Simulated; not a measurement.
## Ligand exchange: CuF + HI → CuI + HF

Species: CuF (fluorocopper), singlet; HI (hydrogen iodide), singlet; CuI, singlet; HF (hydrogen fluoride), singlet. The partners trade F for I: Cu–F and H–I bonds give way to Cu–I and H–F.

Shapes, held fixed at every level: PBE0-D4/def2-TZVP. Programs: an electronic-structure code. The zero-point and thermal change to 298 K, harmonic and unscaled (PBE0-D4/def2-TZVP), is +9.6 kJ/mol.

| level | kind | ΔH(298 K) (kJ/mol) | core time (sum over the molecules) |
| --- | --- | --- | --- |
| HF/def2-SVP | Hartree–Fock | -162.1 | – |
| HF/def2-TZVPP | Hartree–Fock | -151.9 | – |
| B3LYP-D4/def2-TZVPP | global hybrid | -129.5 | 6 s |
| BHLYP-D4/def2-TZVPP | global hybrid | -145.2 | 5 s |
| PBE0-D4/def2-TZVPP | global hybrid | -143.6 | 4.8 s |
| wB97M-V/def2-TZVPP | range-separated hybrid | -132.4 | 16 s |
| wB97X-V/def2-TZVPP | range-separated hybrid | -126.1 | 12 s |

wB97X-V/def2-TZVPP gives ΔH(298 K) = -126.1 kJ/mol; the levels span -162.1 to -126.1. The median of the levels is -143.6. No measured value is set beside it here. For atoms past krypton def2 sets carry core potentials with scalar relativity. Core time is wall time times threads, on shared x86 and Arm servers, and rough.

Time and hardware: 32 timed runs behind this (inputs of 2 atoms) took 0.15 to 19 s of wall time each (median 0.75 s), on 2 to 4 threads of AMD EPYC 7R13 or AMD EPYC 7R43 (where recorded). Some hosts were shared, so the times are rough. The program was a development build.
